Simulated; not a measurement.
`CB(C)[SiH3]` → `CB[SiH3]` + `[CH2]` (triplet)  (formal loss of a carbene)

Isolated molecules relaxed with PBE0-D4/def2-TZVP; ΔE leaves out vibrations. CCSD(T)/CBS is the MP2 limit (def2-TZVPP, def2-QZVPP) plus CCSD(T) − MP2 in def2-TZVPP, frozen cores. This one scheme is used for every species. DFT in def2-TZVPP. B3LYP here is the variant with VWN-RPA as its local correlation; programs differ in this. Triplets are unrestricted, without spin–orbit coupling.

`CB(C)[SiH3]`:

Z-matrix (Å, degrees):
```
C
B 1 1.561
H 1 1.092 2 115.9
H 1 1.103 2 104.3 3 115.7
H 1 1.094 2 114.1 3 -129.1
C 2 1.560 1 120.7 3 153.1
Si 2 2.032 1 118.6 3 -25.5
H 6 1.094 2 114.5 1 17.0
H 6 1.093 2 114.8 1 145.5
H 6 1.103 2 105.1 1 -99.5
H 7 1.491 2 114.5 1 -162.0
H 7 1.493 2 111.8 1 -38.9
H 7 1.495 2 108.5 1 78.3
```

`CB[SiH3]`:

Cartesian coordinates in Å:
```
C 0.156 -0.323 -1.538
B -0.480 -0.489 -0.134
Si 0.125 0.505 1.514
H -0.492 0.438 -2.011
H 0.084 -1.203 -2.182
H 1.168 0.086 -1.563
H -1.421 -1.225 -0.014
H -1.021 1.139 2.227
H 1.147 1.558 1.248
H 0.733 -0.486 2.452
```

`[CH2]` (triplet):

```xyz
3

C     0.180    0.198   -0.070
H     0.549   -0.437    0.721
H    -0.728    0.239   -0.651
```

| level | ΔE (eV) | difference from CCSD(T)/CBS |
| --- | --- | --- |
| LDA (SPW92) | 5.85 | 0.81 |
| ωB97M-V | 5.08 | 0.04 |
| revPBE | 4.79 | -0.25 |
| r2SCAN | 4.82 | -0.22 |
| PBE0 | 4.98 | -0.06 |
| B3LYP | 4.85 | -0.19 |
| r2SCANh | 4.80 | -0.24 |
| LC-ωPBE | 4.93 | -0.11 |
| HF/def2-SVP | 3.51 | -1.53 |
| CCSD/CBS(def2) | 4.91 | -0.13 |
| CCSD(T)/CBS | 5.04 | 0 |

Largest T1 diagnostic among the species: 0.012.

From BLYP to BHLYP (50 % exact exchange), in def2-TZVPP and without D4, ΔE moves by −0.07 eV. In def2-TZVPP, CCSD(T) changes the Hartree–Fock value by +1.48 eV (the triples alone add +0.12 eV) and MP2 changes it by +1.63 eV.

CCSD(T)/CBS has its own doubt, a few kJ/mol and more with outer-core shells, so smaller differences from it don't rank the levels.

Wall times of runs on species here (3 to 13 atoms): LC-wPBE/def2-TZVPP single point, 0.55 s on 2 threads; PBE0-D4/def2-TZVPP single point (3 runs), 0.5 to 2.9 s each on 2 to 4 threads; B97M-V/def2-TZVPP single point (3 runs), 1.1 to 11 s each on 2 to 4 threads; wB97M-V/def2-TZVPP single point (3 runs), 1.6 to 13 s each on 2 to 4 threads; MP2/def2-QZVPP single point (2 runs), 18 to 21 s each on 2 to 4 threads; PBE0-D4/def2-TZVP vibrational analysis (3 runs), 1.9 s to 1.8 min each on 2 to 4 threads. They ran on AMD EPYC 7R13 or Arm Neoverse V2 (where recorded). Some hosts were shared with other jobs. The program was a development build.
